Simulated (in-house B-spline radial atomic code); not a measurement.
A run on Lr that did not converge. Method: scalar-relativistic (X2C) wB97X, spin-polarised, spherical fractional occupations, Fermi nucleus of rms radius 5.94651 fm; computed with an all-electron radial atomic-structure program (B-spline basis).

Command:
```bash
python run_scf.py task.json out
```
Settings (nuclear radius in fm, mass in u):
```
Z                103
configuration    [Rn] 5f14 7s2 7p1
hamiltonian      x2c
method           wb97x
spin_polarised   True
nucleus          fermi
rms_radius       5.94651
atomic_mass      266.11987
speed_of_light   137.035999084
```

First and last ten iterations of the last attempt (damped for 15 steps, keeping 80 % of the old Fock matrix, then DIIS):
```
 iter        energy (Eh)    residual
    1      -37553.073191    2.31e+00
    2      -37554.342837    3.14e-01
    3      -37556.623684    1.97e-01
    4      -37557.036187    1.41e-01
    5      -37557.142930    1.03e-01
    6      -37557.175829    7.61e-02
    7      -37557.187713    5.67e-02
    8      -37557.192679    4.26e-02
    9      -37557.195006    3.21e-02
   10      -37557.196185    2.44e-02
  111      -37557.197750    8.41e-06
  112      -37557.197750    2.53e-06
  113      -37557.197750    4.82e-06
  114      -37557.197750    1.43e-05
  115      -37557.197750    1.35e-05
  116      -37557.197750    4.04e-06
  117      -37557.197750    2.49e-06
  118      -37557.197750    2.55e-06
  119      -37557.197750    2.62e-06
  120      -37557.197750    2.30e-06
 not converged after 120 iterations
```

The smallest residual met was 1.7e-06; the threshold is about 1e-06. Over the last five steps the energy moves by less than 1e-08 hartree, but the orbitals didn't meet the threshold. Run time, properties included: 33 s on 1 thread of x86-64 server CPU, on a shared host.
